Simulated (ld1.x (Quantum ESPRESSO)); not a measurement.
**Building the TM potential for actinium (Ac) (PBEsol, fully relativistic).**

ld1.x (Quantum ESPRESSO) 7.5 was run on this input:

```
&input
   title='Ac', zed=89., rel=2, dft='PBESOL', iswitch=3,
   config='[Rn] 5f-2 6d1.5 7s1.5 7p0', rel_dist='average',
   nld=7, rlderiv=4.40, eminld=-2.0, emaxld=5.0, deld=0.02
 /
 &inputp
   pseudotype=2, tm=.true., lloc=2,
   nlcc=.true., new_core_ps=.true., rcore=3.25,
   file_pseudopw='Ac.UPF', file_wfcaegen='ae.wfc', file_wfcncgen='nc.wfc', file_beta='beta', file_chi='chi'
 /
4
7S  1  0   1.50   0.00  4.05  4.05  0.0
7P  2  1   0.00   0.00  3.75  3.75  0.0
5F  4  3  -2.00   0.35  4.00  4.00  0.0
6D  3  2   1.50   0.00  3.35  3.35  0.0
 &test
   configts(1)='6d1.5 7s1.5 7p0'
 /
```

Command:

```bash
ld1.x < Ac.in > Ac.out
```

Output (shortened: banner, matrices, multipoles, cross overlaps and the repeated all-electron block are left out):

```
Program LD1 v.7.5
 classical turning point too close to mesh           7           0          -1
 classical turning point too close to mesh           7           1           1
 classical turning point too close to mesh           7           1          -2
     --------------------------- All-electron run ----------------------------

     Ac
     dirac relativistic calculation

     atomic number is 89.00
     dft =PBESOL   lsd =0 sic =0 latt =0  beta=0.20 tr2=1.0E-14
     Exchange-correlation= PBESOL
                           (   1   4  10   8   0   0   0)
     mesh =1289 r(mesh) = 100.62127 a.u. xmin = -7.00 dx = 0.01250
     1 Ry =  13.60569312 eV, c = 137.03599908

     n l j   nl                  e(Ry)          e(Ha)          e(eV)
     Spin orbit split results
     1 0 0.5 1S 1( 2.00)     -7853.7600     -3926.8800   -106855.8484
     2 0 0.5 2S 1( 2.00)     -1448.2611      -724.1305    -19704.5955
     2 1 0.5 2P 1( 2.00)     -1394.7873      -697.3936    -18977.0474
     2 1 1.5 2P 1( 4.00)     -1155.9358      -577.9679    -15727.3084
     3 0 0.5 3S 1( 2.00)      -361.0159      -180.5080     -4911.8721
     3 1 0.5 3P 1( 2.00)      -336.7931      -168.3966     -4582.3040
     3 1 1.5 3P 1( 4.00)      -282.2556      -141.1278     -3840.2833
     4 0 0.5 4S 1( 2.00)       -89.6232       -44.8116     -1219.3854
     4 1 0.5 4P 1( 2.00)       -78.8410       -39.4205     -1072.6866
     4 1 1.5 4P 1( 4.00)       -64.8634       -32.4317      -882.5111
     3 2 1.5 3D 1( 4.00)      -243.5190      -121.7595     -3313.2447
     3 2 2.5 3D 1( 6.00)      -232.2707      -116.1354     -3160.2039
     5 0 0.5 5S 1( 2.00)       -19.1892        -9.5946      -261.0827
     5 1 0.5 5P 1( 2.00)       -15.1329        -7.5664      -205.8933
     5 1 1.5 5P 1( 4.00)       -11.9903        -5.9951      -163.1362
     4 2 1.5 4D 1( 4.00)       -47.5791       -23.7896      -647.3473
     4 2 2.5 4D 1( 6.00)       -44.9892       -22.4946      -612.1091
     6 0 0.5 6S 1( 2.00)        -2.9384        -1.4692       -39.9784
     5 2 1.5 5D 1( 4.00)        -6.0927        -3.0463       -82.8951
     5 2 2.5 5D 1( 6.00)        -5.6383        -2.8192       -76.7132
     4 3 2.5 4F 1( 6.00)       -22.3323       -11.1661      -303.8460
     4 3 3.5 4F 1( 8.00)       -21.6799       -10.8400      -294.9706
     6 1 0.5 6P 1( 2.00)        -1.8168        -0.9084       -24.7186
     6 1 1.5 6P 1( 4.00)        -1.3241        -0.6620       -18.0148
     6 2 1.5 6D 1( 0.60)        -0.1671        -0.0835        -2.2733
     6 2 2.5 6D 1( 0.90)        -0.1404        -0.0702        -1.9102
     7 0 0.5 7S 1( 1.50)        -0.2807        -0.1403        -3.8191
     7 1 0.5 7P 1( 0.00)        -0.1080        -0.0540        -1.4691
     7 1 1.5 7P 1( 0.00)        -0.0725        -0.0362        -0.9860
     Averaged results
     1 0     1S 1( 2.00)     -7853.7600     -3926.8800   -106855.8484
     2 0     2S 1( 2.00)     -1448.2611      -724.1305    -19704.5955
     2 1     2P 1( 6.00)     -1235.5530      -617.7765    -16810.5547
     3 0     3S 1( 2.00)      -361.0159      -180.5080     -4911.8721
     3 1     3P 1( 6.00)      -300.4348      -150.2174     -4087.6236
     4 0     4S 1( 2.00)       -89.6232       -44.8116     -1219.3854
     4 1     4P 1( 6.00)       -69.5226       -34.7613      -945.9029
     3 2     3D 1(10.00)      -236.7700      -118.3850     -3221.4202
     5 0     5S 1( 2.00)       -19.1892        -9.5946      -261.0827
     5 1     5P 1( 6.00)       -13.0378        -6.5189      -177.3886
     4 2     4D 1(10.00)       -46.0252       -23.0126      -626.2044
     6 0     6S 1( 2.00)        -2.9384        -1.4692       -39.9784
     5 2     5D 1(10.00)        -5.8201        -2.9100       -79.1859
     4 3     4F 1(14.00)       -21.9595       -10.9798      -298.7743
     6 1     6P 1( 6.00)        -1.4883        -0.7442       -20.2494
     6 2     6D 1( 1.50)        -0.1511        -0.0755        -2.0554
     7 0     7S 1( 1.50)        -0.2807        -0.1403        -3.8191
     7 1     7P 1( 0.00)        -0.0843        -0.0422        -1.1471

     final scf error:  8.3E-15 reached in  37 iterations

     Etot =  -51559.133031 Ry,  -25779.566516 Ha, -701497.741711 eV

     Ekin =   62183.895093 Ry,   31091.947546 Ha,  846054.993823 eV
     Encl = -132232.055890 Ry,  -66116.027945 Ha,-1799108.773466 eV
     Eh   =   19377.092227 Ry,    9688.546113 Ha,  263638.770456 eV
     Exc  =    -888.064461 Ry,    -444.032230 Ha,  -12082.732524 eV

     normalization and overlap integrals

     s(1S/1S) =  1.000000  <r> =   0.0143  <r2> =    0.0003  r(max) =   0.0086
     s(2S/2S) =  1.000000  <r> =   0.0594  <r2> =    0.0043  r(max) =   0.0510
     s(2P/2P) =  1.000000  <r> =   0.0483  <r2> =    0.0030  r(max) =   0.0373
     s(2P/2P) =  1.000000  <r> =   0.0582  <r2> =    0.0041  r(max) =   0.0456
     s(3S/3S) =  1.000000  <r> =   0.1546  <r2> =    0.0275  r(max) =   0.1439
     s(3P/3P) =  1.000000  <r> =   0.1455  <r2> =    0.0248  r(max) =   0.1335
     s(3P/3P) =  1.000000  <r> =   0.1633  <r2> =    0.0310  r(max) =   0.1513
     s(4S/4S) =  1.000000  <r> =   0.3375  <r2> =    0.1288  r(max) =   0.3203
     s(4P/4P) =  1.000000  <r> =   0.3366  <r2> =    0.1291  r(max) =   0.3163
     s(4P/4P) =  1.000000  <r> =   0.3725  <r2> =    0.1577  r(max) =   0.3495
     s(3D/3D) =  1.000000  <r> =   0.1411  <r2> =    0.0234  r(max) =   0.1164
     s(3D/3D) =  1.000000  <r> =   0.1463  <r2> =    0.0250  r(max) =   0.1208
     s(5S/5S) =  1.000000  <r> =   0.7146  <r2> =    0.5711  r(max) =   0.6780
     s(5P/5P) =  1.000000  <r> =   0.7478  <r2> =    0.6283  r(max) =   0.6951
     s(5P/5P) =  1.000000  <r> =   0.8282  <r2> =    0.7702  r(max) =   0.7683
     s(4D/4D) =  1.000000  <r> =   0.3711  <r2> =    0.1588  r(max) =   0.3409
     s(4D/4D) =  1.000000  <r> =   0.3820  <r2> =    0.1681  r(max) =   0.3495
     s(6S/6S) =  1.000000  <r> =   1.6033  <r2> =    2.8731  r(max) =   1.4716
     s(5D/5D) =  1.000000  <r> =   0.9451  <r2> =    1.0162  r(max) =   0.8491
     s(5D/5D) =  1.000000  <r> =   0.9748  <r2> =    1.0811  r(max) =   0.8705
     s(4F/4F) =  1.000000  <r> =   0.3761  <r2> =    0.1666  r(max) =   0.3009
     s(4F/4F) =  1.000000  <r> =   0.3817  <r2> =    0.1714  r(max) =   0.3046
     s(6P/6P) =  1.000000  <r> =   1.8114  <r2> =    3.6926  r(max) =   1.6062
     s(6P/6P) =  1.000000  <r> =   2.0548  <r2> =    4.7624  r(max) =   1.8200
     s(6D/6D) =  1.000000  <r> =   3.5036  <r2> =   14.6765  r(max) =   2.6153
     s(6D/6D) =  1.000000  <r> =   3.7228  <r2> =   16.6255  r(max) =   2.7493
     s(7S/7S) =  1.000000  <r> =   4.3709  <r2> =   21.5597  r(max) =   3.7579
     s(7P/7P) =  1.000000  <r> =   5.7589  <r2> =   37.9639  r(max) =   4.8253
     s(7P/7P) =  1.000000  <r> =   6.6604  <r2> =   50.9420  r(max) =   5.4677

     ------------------------ End of All-electron run ------------------------

     --------------------- Generating NC pseudopotential ---------------------

      Generating local pot.: lloc=2, j= 1.50, matching radius rcloc =   3.3500

      Generating local pot.: lloc=2, j= 2.50, matching radius rcloc =   3.3500

      Computing core charge for nlcc:

       r > 3.28 : true rho core
      Core charge pseudized with two Bessel functions
      Integrated core pseudo-charge :   6.94

     Fully relativistic calculation: |psi|^2

     Wfc 7S LC norm =  0.99996867 SC norm =  0.00003025 missing  0.00000108

     Wfc 7P LC norm =  0.99998295 SC norm =  0.00001695 missing  0.00000010

     Wfc 7P LC norm =  0.99998714 SC norm =  0.00001125 missing  0.00000162

      Wfc   7S  rcut= 4.000  Using Troullier-Martins method

      Wfc   7P  rcut= 3.711  Using Troullier-Martins method

      Wfc   7P  rcut= 3.711  Using Troullier-Martins method

      Wfc   5F  rcut= 4.000  Using Troullier-Martins method

      Wfc   5F  rcut= 4.000  Using Troullier-Martins method

     ------------------- End of pseudopotential generation -------------------

 classical turning point too close to mesh           7           0          -1
 classical turning point too close to mesh           7           1           1
 classical turning point too close to mesh           7           1          -2
     Computing logarithmic derivative in   4.39353
     Computing logarithmic derivative in   4.39353
     Computing the partial wave expansion
     R is outside the sphere for l=    0 j= 0.50
     R is outside the sphere for l=    1 j= 0.50
     R is outside the sphere for l=    1 j= 1.50
       no projector for channel:   2
       no projector for channel:   2
     R is outside the sphere for l=    3 j= 2.50
     R is outside the sphere for l=    3 j= 3.50

     ---------------------- Testing the pseudopotential ----------------------

     Ac
     dirac relativistic calculation

     atomic number is 89.00   valence charge is  3.00
     dft =PBESOL   lsd =0 sic =0 latt =0  beta=0.20 tr2=1.0E-14
     mesh =1289 r(mesh) = 100.62127 xmin = -7.00 dx = 0.01250

     n l  j  nl             e AE (Ry)       e PS (Ry)    De AE-PS (Ry)
     3 2 1.5 6D   1( 0.60)       -0.16708       -0.15043       -0.01665  !
     3 2 2.5 6D   1( 0.90)       -0.14040       -0.15043        0.01003  !
     1 0 0.5 7S   1( 1.50)       -0.28070       -0.28070        0.00000
     2 1 0.5 7P   1( 0.00)       -0.10798       -0.10798       -0.00000
     2 1 1.5 7P   1( 0.00)       -0.07247       -0.07247       -0.00000

     eps = 4.1E-15  iter = 10

     Etot =  -51559.133031 Ry,  -25779.566516 Ha, -701497.741711 eV
     Etotps =    -7.659701 Ry,      -3.829850 Ha,    -104.215537 eV

     Ekin =       1.694997 Ry,       0.847499 Ha,      23.061615 eV
     Encl =      -5.297621 Ry,      -2.648810 Ha,     -72.077803 eV
     Ehrt =       2.023547 Ry,       1.011773 Ha,      27.531754 eV
     Ecxc =      -6.427198 Ry,      -3.213599 Ha,     -87.446479 eV
     (Ecc =      -5.151156 Ry,      -2.575578 Ha,     -70.085049 eV)
     Epseu=       0.346574 Ry,       0.173287 Ha,       4.715377 eV

     ---------------------- End of pseudopotential test ----------------------
```

Note: ghost states, extra bound levels that the all-electron valence spectrum of the same l lacks: s at -7.5 eV, f5/2 at -4.5 eV, f7/2 at -2.39 eV. A true bound ghost makes a file unfit for plane-wave use.

Generation and configuration tests took about 2.7 s on one core of a shared server CPU.

Transferability test of the new file with ld1.x, input:

```
&input
   title='Ac', zed=89., rel=2, dft='PBESOL', iswitch=2,
   config='[Rn] 5f-2 6d1.5 7s1.5 7p0', rel_dist='average'
 /
 &test
   file_pseudo='Ac.UPF', nconf=8,
   configts(1)='6d1.5 7s1.5 7p0',
   configts(2)='6d1 7s2 7p0',
   configts(3)='6d1 7s1 7p0',
   configts(4)='6d1 7s0 7p0',
   configts(5)='6d2 7s0 7p0',
   configts(6)='6d1 7s1.5 7p0',
   configts(7)='6d0 7s2 7p0',
   configts(8)='6d1 7s1 7p1'
 /
```

```bash
ld1.x < Ac.test.in > Ac.test.out
```

Pseudopotential blocks of its output, shortened (energy terms left out; the distinct warnings before each block abridged to one line each):

```
     ---------------------- Testing the pseudopotential ----------------------

     n l  j  nl             e AE (Ry)       e PS (Ry)    De AE-PS (Ry)
     3 2 1.5 6D   1( 0.60)       -0.16708       -0.15043       -0.01665  !
     3 2 2.5 6D   1( 0.90)       -0.14040       -0.15043        0.01003  !
     1 0 0.5 7S   1( 1.50)       -0.28070       -0.28070        0.00000
     2 1 0.5 7P   1( 0.00)       -0.10798       -0.10798       -0.00000
     2 1 1.5 7P   1( 0.00)       -0.07247       -0.07247       -0.00000

     eps = 1.6E-15  iter = 11

     Etot =  -51559.133031 Ry,  -25779.566516 Ha, -701497.741710 eV
     Etotps =    -7.659700 Ry,      -3.829850 Ha,    -104.215534 eV

     ---------------------- End of pseudopotential test ----------------------

          ---------------------- Testing the pseudopotential ----------------------

     n l  j  nl             e AE (Ry)       e PS (Ry)    De AE-PS (Ry)
     3 2 1.5 6D   1( 0.40)       -0.18360       -0.16890       -0.01470  !
     3 2 2.5 6D   1( 0.60)       -0.15574       -0.16890        0.01316  !
     1 0 0.5 7S   1( 2.00)       -0.29222       -0.29248        0.00026
     2 1 0.5 7P   1( 0.00)       -0.11464       -0.11442       -0.00023
     2 1 1.5 7P   1( 0.00)       -0.07684       -0.07796        0.00112

     eps = 2.2E-15  iter =  9

     Etot =  -51559.196799 Ry,  -25779.598400 Ha, -701498.609317 eV
     Etotps =    -7.723228 Ry,      -3.861614 Ha,    -105.079866 eV
     dEtot_ae =      -0.063768 Ry
     dEtot_ps =      -0.063527 Ry,   Delta E=      -0.000241 Ry

     ---------------------- End of pseudopotential test ----------------------

          BEWARE! Errors in PS-KS equations
     Warning: n=1, l=0 expected 0 nodes, found 1
     Warning: n=2, l=1 expected 0 nodes, found 1
     ---------------------- Testing the pseudopotential ----------------------

     n l  j  nl             e AE (Ry)       e PS (Ry)    De AE-PS (Ry)
     3 2 1.5 6D   1( 0.40)       -0.56893       -0.99114        0.42221  !
     3 2 2.5 6D   1( 0.60)       -0.53493       -0.99114        0.45621  !
     1 0 0.5 7S   1( 1.00)       -0.63965       -0.63965        0.00000
     2 1 0.5 7P   1( 0.00)       -0.42126       -0.42126        0.00000
     2 1 1.5 7P   1( 0.00)       -0.36115       -0.36115        0.00000

     eps = 9.2E-15  iter = 15

     Etot =  -51558.733972 Ry,  -25779.366986 Ha, -701492.312232 eV
     Etotps =    -7.068222 Ry,      -3.534111 Ha,     -96.168063 eV
     dEtot_ae =       0.399059 Ry
     dEtot_ps =       0.591478 Ry,   Delta E=      -0.192419 Ry

     ---------------------- End of pseudopotential test ----------------------

          ---------------------- Testing the pseudopotential ----------------------

     n l  j  nl             e AE (Ry)       e PS (Ry)    De AE-PS (Ry)
     3 2 1.5 6D   1( 0.40)       -1.00194       -0.99114       -0.01080  !
     3 2 2.5 6D   1( 0.60)       -0.96116       -0.99114        0.02998  !
     1 0 0.5 7S   1( 0.00)       -1.01515       -1.18120        0.16605  !
     2 1 0.5 7P   1( 0.00)       -0.75760       -0.79831        0.04071  !
     2 1 1.5 7P   1( 0.00)       -0.67659       -0.67659        0.00000

     eps = 3.2E-15  iter =  7

     Etot =  -51557.908642 Ry,  -25778.954321 Ha, -701481.083049 eV
     Etotps =    -6.428572 Ry,      -3.214286 Ha,     -87.465171 eV
     dEtot_ae =       1.224389 Ry
     dEtot_ps =       1.231129 Ry,   Delta E=      -0.006740 Ry

     ---------------------- End of pseudopotential test ----------------------

          ---------------------- Testing the pseudopotential ----------------------

     n l  j  nl             e AE (Ry)       e PS (Ry)    De AE-PS (Ry)
     3 2 1.5 6D   1( 0.80)       -0.51317       -0.49301       -0.02017  !
     3 2 2.5 6D   1( 1.20)       -0.48125       -0.49301        0.01175  !
     1 0 0.5 7S   1( 0.00)       -0.59556       -0.59785        0.00229
     2 1 0.5 7P   1( 0.00)       -0.38617       -0.38919        0.00302
     2 1 1.5 7P   1( 0.00)       -0.33153       -0.35909        0.02756  !

     eps = 1.2E-15  iter =  9

     Etot =  -51558.637497 Ry,  -25779.318748 Ha, -701490.999622 eV
     Etotps =    -7.162271 Ry,      -3.581135 Ha,     -97.447656 eV
     dEtot_ae =       0.495534 Ry
     dEtot_ps =       0.497430 Ry,   Delta E=      -0.001896 Ry

     ---------------------- End of pseudopotential test ----------------------

          ---------------------- Testing the pseudopotential ----------------------

     n l  j  nl             e AE (Ry)       e PS (Ry)    De AE-PS (Ry)
     3 2 1.5 6D   1( 0.40)       -0.36910       -0.35432       -0.01478  !
     3 2 2.5 6D   1( 0.60)       -0.33822       -0.35432        0.01610  !
     1 0 0.5 7S   1( 1.50)       -0.46130       -0.46260        0.00130
     2 1 0.5 7P   1( 0.00)       -0.26297       -0.26421        0.00123
     2 1 1.5 7P   1( 0.00)       -0.21366       -0.25121        0.03755  !

     eps = 2.0E-15  iter =  7

     Etot =  -51559.008879 Ry,  -25779.504439 Ha, -701496.052531 eV
     Etotps =    -7.534937 Ry,      -3.767468 Ha,    -102.518035 eV
     dEtot_ae =       0.124152 Ry
     dEtot_ps =       0.124764 Ry,   Delta E=      -0.000611 Ry

     ---------------------- End of pseudopotential test ----------------------

          BEWARE! Errors in PS-KS equations
     ---------------------- Testing the pseudopotential ----------------------

     n l  j  nl             e AE (Ry)       e PS (Ry)    De AE-PS (Ry)
     3 2 1.5 6D   1( 0.00)       -0.62667       -0.71043        0.08376  !
     3 2 2.5 6D   1( 0.00)       -0.59037       -0.71043        0.12006  !
     1 0 0.5 7S   1( 2.00)       -0.68378       -0.68378        0.00000
     2 1 0.5 7P   1( 0.00)       -0.45607       -0.45607        0.00000
     2 1 1.5 7P   1( 0.00)       -0.39045       -0.39045        0.00000

     eps = 1.1E-30  iter =  3

     Etot =  -51558.819132 Ry,  -25779.409566 Ha, -701493.470895 eV
     Etotps =    -6.518721 Ry,      -3.259361 Ha,     -88.691721 eV
     dEtot_ae =       0.313899 Ry
     dEtot_ps =       1.140979 Ry,   Delta E=      -0.827080 Ry

     ---------------------- End of pseudopotential test ----------------------

          ---------------------- Testing the pseudopotential ----------------------

     n l  j  nl             e AE (Ry)       e PS (Ry)    De AE-PS (Ry)
     3 2 1.5 6D   1( 0.40)       -0.25241       -0.21809       -0.03432  !
     3 2 2.5 6D   1( 0.60)       -0.22188       -0.21809       -0.00379
     1 0 0.5 7S   1( 1.00)       -0.34568       -0.33530       -0.01038  !
     2 1 0.5 7P   1( 0.33)       -0.16080       -0.15349       -0.00731  !
     2 1 1.5 7P   1( 0.67)       -0.11987       -0.11551       -0.00437

     eps = 7.6E-15  iter = 15

     Etot =  -51558.989279 Ry,  -25779.494640 Ha, -701495.785868 eV
     Etotps =    -7.518343 Ry,      -3.759171 Ha,    -102.292267 eV
     dEtot_ae =       0.143752 Ry
     dEtot_ps =       0.141357 Ry,   Delta E=       0.002394 Ry

     ---------------------- End of pseudopotential test ----------------------
```
